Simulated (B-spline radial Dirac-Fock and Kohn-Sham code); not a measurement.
# Core and valence levels of Db³⁴⁺

System: the Db³⁴⁺ ion in the configuration 1s2 2s2 2p6 3s2 3p6 3d10 4s2 4p6 4d10 4f14 5s2 5p6 5d3 (predicted ground configuration); nuclear rms radius 5.9599 fm (A = 268).

These are calculated numbers from a radial B-spline solver; the model is relaxed Dirac-Fock hole states (ΔSCF) with Breit and QED corrections and a finite nucleus. Correlation and solid-state effects are left out. Energies are counted from the vacuum level.

All terms are in eV, carry their sign (relaxation lowers the binding energy) and add up to the binding energy; ⟨r⟩ is the mean radius of the orbital in the initial state.

```
  subshell  −ε (Koopmans)  relaxation    Breit  self-energy  vacuum polarisation  binding energy  ⟨r⟩ (bohr)
    K (1s)       163116.3     -102.43  -772.52      -600.31               186.03        161827.0       0.011
   L1 (2s)        33221.0      -54.27  -103.99      -108.63                33.41         32987.5       0.045
L2 (2p1/2)        32214.9      -61.34  -172.47       -18.21                 6.48         31969.4       0.036
L3 (2p3/2)        24636.7      -51.84   -80.82       -10.04                -0.90         24493.1       0.048
   M1 (3s)         9609.9      -25.40   -22.27       -25.47                 8.02          9544.8       0.119
M2 (3p1/2)         9145.0      -27.34   -36.84        -4.99                 1.74          9077.6       0.111
M3 (3p3/2)         7320.9      -22.50   -16.37        -2.86                -0.29          7278.9       0.133
M4 (3d3/2)         6610.3      -26.50   -15.58         1.38                -0.33          6569.3       0.114
M5 (3d5/2)         6276.5      -25.02   -10.52         0.59                -0.30          6241.3       0.120
   N1 (4s)         3425.7       -7.36    -6.00        -7.20                 2.29          3407.5       0.255
N2 (4p1/2)         3205.0       -7.69    -9.81        -1.29                 0.49          3186.7       0.252
N3 (4p3/2)         2686.3       -5.69    -3.93        -0.72                -0.10          2675.9       0.290
N4 (4d3/2)         2342.5       -6.26    -3.37         0.44                -0.11          2333.1       0.282
N5 (4d5/2)         2252.0       -5.73    -2.05         0.23                -0.10          2244.4       0.293
N6 (4f5/2)         1804.2       -6.89    -0.90         0.44                -0.08          1796.8       0.272
N7 (4f7/2)         1778.4       -6.59    -0.29         0.34                -0.08          1771.7       0.277
   O1 (5s)         1545.4       -1.07    -1.95        -2.27                 0.72          1540.8       0.493
O2 (5p1/2)         1441.1       -1.11    -3.02        -0.39                 0.15          1436.7       0.500
O3 (5p3/2)         1277.3       -0.78    -1.21        -0.22                -0.04          1275.1       0.559
 O4,5 (5d)         1112.5       -0.68    -0.73         0.10                -0.03          1111.2       0.592
```

For the deepest level, K (1s), the Breit terms make up -0.477 % of the binding energy, QED -0.256 % and orbital relaxation -0.063 %.

Spin-orbit splittings: 2p 7476.3 eV, 3p 1798.7 eV, 3d 328.0 eV, 4p 510.8 eV, 4d 88.77 eV, 4f 25.03 eV, 5p 161.6 eV.

Going to the tabulated ground configuration of the next ion removes an electron from O4,5 (5d), computed at 1111.2 eV. NIST lists 1126 ± 5 eV as the ionisation energy of this species (theoretical), +14.81 eV from the computed value. Where a p, d or f shell is open in either ion the computed value averages over both j values and all terms, while the table refers to the lowest levels; that difference holds spin-orbit splitting (largest in heavy or highly charged ions), term energies where several electrons share open shells, and correlation, and it can reach 10 % or more.
